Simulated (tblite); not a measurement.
Level: GFN2-xTB in tblite, geometry and Hessian alike; calculated harmonic values, unscaled, isolated species. Errors from tens to a few hundred cm⁻¹ against measured bands are possible. Modes of hydrogen on silicon can be 10 to 20 % off. One conformer each. Thermal functions are those of the rigid rotor and harmonic oscillator, without mixing of conformers.

Problem. Order these by their zero-point energy, highest first (kJ/mol).
A. `CC(=O)C1=PC=PC([SiH3])=C1F`
B. `CC(=O)N1[SiH2]CN[Si@H]1C`
C. `CCCP1C=C([SiH3])CC1`
D. `CO[Si@H](O)N1C=CC=N1`
E. `[SiH3]/C=P\C1CCCCC1`
F. `COc1pc([SiH3])c[p-]1`
G. `C=N[C@H]1O[Si@H](C1)C(N)=O`

Solution. E (520.5), C (511.1), B (415.7), D (324.0), G (319.6), A (284.5), F (245.7).

| SMILES | atoms | mass (u) | symmetry number | modes under 300 cm⁻¹ | ZPE (kJ/mol) | S translation (J/(mol K)) | S rotation | S vibration | S | Cp |
| --- | --- | --- | --- | --- | --- | --- | --- | --- | --- | --- |
| [SiH3]/C=P\C1CCCCC1 | 24 | 158.07 | 1 | 8 | 520.5 | 163.7 | 122.4 | 88.7 | 374.8 | 131.1 |
| CCCP1C=C([SiH3])CC1 | 24 | 158.07 | 1 | 10 | 511.1 | 163.7 | 123.5 | 110.6 | 397.8 | 144.0 |
| CC(=O)N1[SiH2]CN[Si@H]1C | 21 | 160.05 | 1 | 10 | 415.7 | 163.9 | 120.1 | 101.5 | 385.4 | 146.4 |
| CO[Si@H](O)n1cccn1 | 17 | 144.04 | 1 | 8 | 324.0 | 162.5 | 117.9 | 91.9 | 372.3 | 120.5 |
| C=N[C@@H]1C[Si@H](C(N)=O)O1 | 17 | 144.04 | 1 | 6 | 319.6 | 162.5 | 118.4 | 89.3 | 370.3 | 122.8 |
| CC(=O)c1pcpc([SiH3])c1F | 18 | 203.97 | 1 | 10 | 284.5 | 166.9 | 126.8 | 112.4 | 406.1 | 153.8 |
| COc1pc([SiH3])c[p-]1 | 15 | 160.97 | 1 | 7 | 245.7 | 163.9 | 120.0 | 79.2 | 363.2 | 121.9 |

Entropies and Cp are for 200 K and 1 bar.

Time and hardware: 4 of the runs behind this (GFN2-xTB harmonic vibrations; inputs of 17 to 21 atoms) took 0.54 to 1.9 s of wall time each, on one thread of various Arm Neoverse and Intel Xeon processors. The hosts were shared with other jobs.
